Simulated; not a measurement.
Input and output for CH5NSZn, SMILES `C[S][Zn][NH2]`.

```yaml
crystal:
  periodic: [false, false, false]
  atoms:
    - {symbol: C, position_ang: [0.525185, 1.621827, -1.162641]}
    - {symbol: S, position_ang: [1.429077, 0.055485, -0.922587]}
    - {symbol: Zn, position_ang: [0.147863, -1.021193, 0.432519]}
    - {symbol: N, position_ang: [-1.001908, -1.840823, 1.573421]}
    - {symbol: H, position_ang: [1.125756, 2.222220, -1.846171]}
    - {symbol: H, position_ang: [0.413094, 2.170803, -0.228880]}
    - {symbol: H, position_ang: [-0.452154, 1.458868, -1.614340]}
    - {symbol: H, position_ang: [-0.695134, -2.005852, 2.521070]}
    - {symbol: H, position_ang: [-1.491789, -2.661334, 1.247619]}
basis:
  gaussian: {orbitals: cc-pVTZ}
total_charge: 1
magnetization: {spin_polarized: true, initial_magnetization: 1}
hamiltonian: {xc: {name: B97}}
output: {forces: true}
```

```sh
$ dft run in.yaml --threads 4 --pin off --events-out ev --progress --plain --max-ram 10444MiB
```

It prints (some lines left out):

```
Functional definition: B97
1507 factors; their error is unknown
mean field evaluation 1: about -61831.8983 eV, gradient 7.6e1 eV
mean field evaluation 2: about -61745.8579 eV, gradient 1.4e2 eV
mean field evaluation 4: about -61847.5577 eV, gradient 3.2e1 eV
mean field evaluation 8: about -61851.8174 eV, gradient 1.8e1 eV
mean field evaluation 16: about -61854.2630 eV, gradient 1.1e-3 eV
mean field -61854.26301794 eV, -2273.1022395838 hartree, gradient 4.7e-5 eV, S^2 0.759593; 5 other end points of the search recorded, 0 dependent functions left out
reference -61854.26304870 eV, -2273.1022407144 hartree; 32, 31 occupied and 200, 201 virtual orbitals, 1507 factors
Total energy: -61854.26304870 eV, -2273.1022407144 hartree
Atom 0 at     0.525185     1.621827    -1.162641 Å, force     0.234989     0.410381    -0.238347 eV/Å
Atom 1 at     1.429077     0.055485    -0.922587 Å, force     0.359811     0.378612    -0.623294 eV/Å
Atom 2 at     0.147863    -1.021193     0.432519 Å, force    -0.276367    -0.087498     0.082355 eV/Å
Atom 3 at    -1.001908    -1.840823     1.573421 Å, force     0.188860    -0.318128     0.103407 eV/Å
Atom 4 at     1.125756     2.222220    -1.846171 Å, force     0.084431    -0.045456     0.034387 eV/Å
Atom 5 at     0.413094     2.170803    -0.228880 Å, force    -0.029164    -0.035707     0.194500 eV/Å
Atom 6 at    -0.452154     1.458868    -1.614340 Å, force    -0.111755    -0.214351     0.065073 eV/Å
Atom 7 at    -0.695134    -2.005852     2.521070 Å, force    -0.233595     0.149499     0.415755 eV/Å
Atom 8 at    -1.491789    -2.661334     1.247619 Å, force    -0.217209    -0.237352    -0.033836 eV/Å
Dipole moment:    -0.187137     0.022687     0.090466 e Å
```

Hardware: 4 threads of an Arm Neoverse V1 on a shared host. Wall time 30 s, peak host memory 1 GiB.
